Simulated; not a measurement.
Values are calculated unless marked as measured or tabulated.
Ra LXXIII, 16 electrons, occupied as [Ne] 3s2 3p4.

Level of theory: Dirac Kohn-Sham, PBEsol, spin-unpolarised, spherical densities, point nucleus; open shells are shared between the two j in proportion to 2j + 1; speed of light set to 13703.6 atomic units (100 times the physical value, a model run) (a radial shooting solver on a logarithmic mesh with Libxc functionals).

Energy parts (eV):
part                      energy
total                 -456235.82
kinetic                456219.77
electron-nucleus      -946767.13
Hartree                 39117.83
exchange-correlation    -4806.28

Orbitals (lengths in bohr, moments of r in powers of bohr):
| orbital | occ. | eigenvalue (eV) | <r^2> |
|---|---|---|---|
| 1s1/2 | 2 | -97716.84 | 0.0003946 |
| 2s1/2 | 2 | -21628.72 | 0.005936 |
| 2p1/2 | 2 | -21166.69 | 0.004354 |
| 2p3/2 | 4 | -21166.45 | 0.004354 |
| 3s1/2 | 2 | -8939.346 | 0.03165 |
| 3p1/2 | 1.33333 | -8759.728 | 0.02840 |
| 3p3/2 | 2.66667 | -8759.666 | 0.02840 |

The highest occupied level is 3p3/2 at -8759.7 eV. The density falls to 0.001 e/bohr^3 at r = 0.49 bohr.

Cost: the calculation behind this took 0.08 s on one thread (processor not recorded).
